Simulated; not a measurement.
Trial structure: [trisilane]+ (intended: bonds 8 H–Si, 2 Si–Si), flat 2D drawing taken as the geometry.

```xyz
11

Si    -2.3165    -0.0001     0.0000
Si    -0.0001    -0.0001     0.0000
Si     2.3162    -0.0001     0.0000
H     -3.7803    -0.0001     0.0000
H     -2.3165     1.4651     0.0000
H     -2.3165    -1.4654     0.0000
H     -0.0001    -1.4732     0.0000
H     -0.0001     1.4728     0.0000
H      3.7814    -0.0001     0.0000
H      2.3162     1.4651     0.0000
H      2.3162    -1.4638     0.0000
```
Charge +1, spin multiplicity 2.

Task: Where does a relaxation with PBE/def2-TZVP, unrestricted as run take it?

Result: After 50 energy evaluations the energy has fallen by 73.2 kcal/mol and it ends as separated H5Si2 + H3Si (closest contact H8···H11 14.9 Å, total charge +1). Against the intended bonding: No longer counted as bonds: Si2–Si3 (2.32 → 16.48 Å). The end point (Cs, all atoms still held in the plane of the drawing): no bound minimum reached, the pieces drift apart (imaginary modes left, in cm⁻¹: 3092i, 44i; the symmetry of the start may hold them in an orientation that does not bind).

Final geometry:
```xyz
11

Si    -7.4721     0.0576     0.0000
Si    -5.2112    -0.1549     0.0000
Si    11.2689     0.0687     0.0000
H     -8.9735     0.2000     0.0000
H     -7.1066     1.5564     0.0000
H     -7.3936    -1.4829     0.0000
H     -4.5769    -1.5043     0.0000
H     -4.3375     1.0535     0.0000
H     12.7453    -0.0287     0.0000
H     10.6126     1.3952     0.0000
H     10.4446    -1.1606     0.0000
```

Another start of this set ends 87.9 kcal/mol lower at this level (the intended structure, bonds 8 H–Si, 2 Si–Si; C2). <S²> is 1.28 against 0.75 for a pure state, so the energy is that of a mixture of spin states. An imaginary wavenumber of thousands of cm⁻¹ is too large for a motion of nuclei on one smooth surface; it usually comes from a determinant near an instability or a crossing of states. Fragment charges and spins are not read from the run, but the energy keeps falling slowly at long range, as when both pieces carry part of the charge and repel. Such sharing is PBE's delocalisation (self-interaction) error, not a real dissociation limit. Bonds are judged by distance (1.2 times the sum of covalent radii, 1.32 for bridging hydrogen, 1.5 where pieces are held stiffly; atoms across a flat four-ring of two O, N, S or halogen bridges, and doubly bridged s-block atoms, are not joined).
